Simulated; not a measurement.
Consider the ligand exchange at a Zn–Br bond: `C[S][Zn][Br]` + H₂S → `C[S][Zn][SH]` + HBr.

Computed with an electronic-structure code on PBE0-D4/def2-TZVP structures; ΔE is electronic, products minus reactants. CCSD(T)/CBS adds triple-zeta CCSD(T) − MP2 to the extrapolated MP2 energy (def2 sets, frozen cores). This one scheme is used for every species. DFT in def2-TZVPP. For Br outer-core shells are correlated without core-valence functions, which leaves a few kJ/mol of doubt a bond. Scalar relativity is left out up to krypton. One conformer a species, not always the lowest.

| level | ΔE (eV) |
| --- | --- |
| RPA@PBE/def2-TZVPP | 0.52 |
| CCSD(T)/def2-SVP | 0.66 |
| MP2/def2-QZVPP | 0.55 |
| SCS-MP2/def2-QZVPP | 0.58 |

Q: What does CCSD(T)/CBS give? (An estimate is asked.)

A: the program gave: +0.58 eV. The listed levels differ from it by -0.06, 0.08, -0.03, 0.00 eV.

Largest T1 diagnostic among the species: 0.014.

Leaving LDA and LC-ωPBE aside and taking each functional with its dispersion term where it has one, the values, not all of them listed here, spread over 0.16 eV, from revPBE-D4 to BHLYP-D4. LDA lies −0.05 eV from PBE without D4. In def2-TZVPP, CCSD(T) changes the Hartree–Fock value by −0.22 eV (the triples alone add −0.03 eV) and MP2 by −0.24 eV. At CCSD(T), def2-SVP lies +0.09 eV from the extrapolated value and def2-TZVPP −0.03 eV.

Wall times of runs on species here (2 to 8 atoms): CCSD(T)/def2-SVP single point (2 runs), 0.15 to 0.45 s each on 2 threads; PBE0-D4/def2-TZVP vibrational analysis (4 runs), 2.9 to 87 s each on 2 to 4 threads. They ran on AMD EPYC 7R13 or Intel Xeon Platinum 8581C (where recorded). Some hosts were shared, and the program was a development build.
